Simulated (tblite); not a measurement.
Species: C₄H₉NP₂.
SMILES with atom numbers: `[CH3:1][P:2]([CH2:3][PH2:4])[CH2:5][C:6]#[N:7]` (hydrogens: H8, H9, H10 on C1; H11, H12 on C3; H13, H14 on P4; H15, H16 on C5)

Cartesian coordinates in Å at the GFN2-xTB level; atoms count from 1:
```xyz
16
C4H9NP2 angstrom
C     -0.3066    1.5316    1.1853
P     -0.4327   -0.2621    0.7713
C      1.0198   -0.3814   -0.3836
P      2.5586   -0.3224    0.6689
C     -1.7703   -0.1089   -0.5457
C     -1.8547   -1.3245   -1.2973
N     -1.8944   -2.2966   -1.8988
H     -0.2159    2.1475    0.2906
H      0.5729    1.6722    1.8120
H     -1.1869    1.8319    1.7515
H      1.0308    0.4548   -1.0909
H      0.9641   -1.3227   -0.9365
H      2.3658   -1.5804    1.2349
H      3.4131   -0.8266   -0.3103
H     -2.7242    0.0726   -0.0426
H     -1.5469    0.7240   -1.2203
```

All values are computed: GFN2-xTB (tblite) harmonic vibrations without scaling, gas phase. The method is semi-empirical: single wavenumbers can be off by several per cent or more. Modes of hydrogen on phosphorus can be 10 to 20 % off. One conformer, not necessarily the lowest.

Harmonic wavenumbers (cm⁻¹): 50.1, 52.5, 112.0, 136.0, 155.0, 176.8, 227.3, 252.8, 305.1, 376.7, 464.3, 642.7, 684.2, 698.2, 738.1, 746.2, 782.5, 844.1, 870.9, 886.8, 920.0, 1003.6, 1047.0, 1066.0, 1122.6, 1132.2, 1156.7, 1320.6, 1379.0, 1391.8, 1433.2, 1446.0, 2277.2, 2340.2, 2400.1, 2907.8, 2919.3, 2940.1, 2949.8, 2978.9, 3008.8, 3010.8.

A = 2692, B = 1050, C = 810.9 MHz; mass 133.021 u (most abundant isotopes); point group C1, symmetry number 1.

What is the zero-point energy?

Half the sum of the wavenumbers: 25677 cm⁻¹ = 73.41 kcal/mol.

Entropy at 298.15 K, 1 bar (ideal gas, RRHO, classical rotation)?

Translation 40.59, rotation 29.33, vibration 30.27: S = 100.2 cal/(mol K).

And Cp and H(298.15 K) − H(0)?

Cp = 36.85 cal/(mol K), of which vibrations give 28.90 (their classical limit is 42 R = 83.5); H(298.15 K) − H(0) = 6.99 kcal/mol without the zero-point energy, 4.62 from vibrations.

Blend soft modes into free rotors: weight 1/[1 + (100 cm⁻¹/ν̃)⁴] for the oscillator and the rest for a rotor with moment μB/(μ + B), μ = h/(8π²ν), B = 10⁻⁴⁴ kg m². What vibrational entropy results?

27.65 cal/(mol K) in place of 30.27, which changes −T·S at 298.15 K by +0.78 kcal/mol.

Which modes carry the vibrational entropy at 298.15 K?

50.1 cm⁻¹: 4.81; 52.5 cm⁻¹: 4.72; 112.0 cm⁻¹: 3.23; 136.0 cm⁻¹: 2.86; 155.0 cm⁻¹: 2.61; 176.8 cm⁻¹: 2.36 cal/(mol K); the other 36 give 9.67 together.

How do the functions run with temperature in this model?

```
T (K)  S (cal/(mol K))  Cp (cal/(mol K))  H − H(0) (kcal/mol)  G − H(0) (kcal/mol)  ln q(vib)
  100             70.8              19.9                 1.37                -5.72       1.96
  200             87.3              28.4                 3.79               -13.67       4.81
  300            100.4              37.0                 7.06               -23.07       7.49
  500            122.9              51.3                15.98               -45.47      12.51
  800            150.2              64.7                33.56               -86.60      19.34
 1000            165.3              70.6                47.12              -118.18      23.44
```

q(vib) and H(0) count from the zero-point level.

What must be added to the electronic energy to get the Gibbs energy at 298.15 K and 1 bar?

ZPE + [H(298.15 K) − H(0)] − T·S = 73.41 + 6.99 − 29.87 = 50.53 kcal/mol.

Hindered rotation and anharmonicity are outside this model. Other conformers, if any are populated, would add a mixing term that is left out. The structure is chiral; the term R ln 2 for an equal mix with its mirror image is left out.

Run time: the GFN2-xTB harmonic vibrations run behind this (16 atoms in its input) needed 0.54 s on one thread of Arm Neoverse V1. The host was shared, so the time is rough.
